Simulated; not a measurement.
The numbers below are computed, except where a source is named.
All-electron atom: At41+ in [Kr] 4d8. Code: a radial shooting solver on a logarithmic mesh with Libxc functionals. Model: non-relativistic Kohn-Sham, LB94 model potential, spin-polarised, spherical densities, point nucleus; open shells are filled with parallel spins first (spin-orbit coupling, left out, can overturn this in heavy ions); relativity is left out, which matters for an element this heavy.

Normalised radial functions P(r) = r R(r), r in bohr:

```
   r/bohr * 4s down, o 4p down (the largest magnitude, 1.98, reaches the edge; | marks zero, & curves that meet)
 0.001547                             o  *
 0.002236                             o   *
 0.003205                             o    *
 0.004593                             |o    *
 0.006584                             | o    *
 0.009437                             |  o   *
  0.01353                             |    o*
  0.01939                             | *     o
  0.02801                         *   |          o
  0.04015                   *         |          o
  0.05755                  *          |      o
  0.08249                        o   *|
   0.1182             o               |             *
   0.1695                  o          |             *
   0.2429                    *        |          o
   0.3509  *                          |                          o
    0.503           *                 |                 o
    0.721                         *   |   o
    1.033                             &
```

4s down: eigenvalue -2384.0 eV, 3 radial nodes at r = 0.0226, 0.0847, 0.216 bohr, <r> = 0.373 bohr, 90 % of the charge inside 0.527 bohr. 4p down: eigenvalue -2275.0 eV, 2 radial nodes at r = 0.0724, 0.207 bohr, <r> = 0.370 bohr, 90 % of the charge inside 0.527 bohr.

The calculation behind this took 0.24 s on one thread (processor not recorded).
